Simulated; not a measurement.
Ideal-gas functions of CH$_{4}$BrFHfO (`[CH3][Hf]([OH])([F])[Br]`) at 298.15 K and 1 bar, from a frequency run at PBE0-D4/def2-TZVP.

Molar mass 309.43 g/mol, point group C1 (symmetry number 1), electronic degeneracy 1, moments of inertia 186.692, 542.159, 544.07 u Å². Harmonic wavenumbers (cm⁻¹, unscaled): 94, 98, 105, 140, 151, 163, 224, 254, 279, 507, 521, 543, 647, 724, 1187, 1416, 1418, 3019, 3105, 3108, 4013.

Use S(trans) = R[1.5 ln M + 2.5 ln T − 1.1517]; rotational temperatures θ = 24.2544 K / I; S(rot) = R[ln(√π/σ · √(T³/θAθBθC)) + 1.5]; for each mode x = 1.438777 ν̃/T, S = R[x/(eˣ − 1) − ln(1 − e⁻ˣ)] and H = RT x/(eˣ − 1); 1 cm⁻¹ = 0.0119627 kJ/mol; R = 8.31446 J/(mol·K).

Q: By hand: the entropy, in J/(mol·K).

A: Translation 180.4. Rotation: θ = 0.1299, 0.0447, 0.0446 K, giving 122.6. Vibration, mode by mode: 14.96, 14.62, 14.06, 11.73, 11.13, 10.52, 8.06, 7.12, 6.44, 2.68, 2.54, 2.34, 1.57, 1.17, 0.18, 0.07, 0.07, 0.00, 0.00, 0.00, 0.00, in all 109.3. Electronic 0.0. Sum 412.3 J/(mol·K).

Q: By hand: H − E and G − E in kJ/mol, counted from the electronic energy.

A: Zero-point energy ½ × 21716 × 0.0119627 = 129.9; thermal vibration 17.0; translation, rotation and pV give 4 RT = 9.9. H − E = 156.8 kJ/mol, and G − E = 156.8 − 298.15 × 412.3/1000 = 33.9 kJ/mol.

Vibration gives 27 % of the entropy, 55.4 J/(mol·K) of it from the modes under 150 cm⁻¹: soft modes count most, and the harmonic formula is weakest for them. The sum counts one conformer and one mirror image; others add a mixing term.

Wall-clock times of runs on this molecule (9 atoms): PBE0-D4/def2-TZVP relaxation, 50 s; PBE0-D4/def2-TZVP vibrational analysis, 1.8 min. They ran on one NVIDIA H100 GPU, with 2 threads (processor not recorded). Some GPUs were shared with other jobs. The program was a development build.
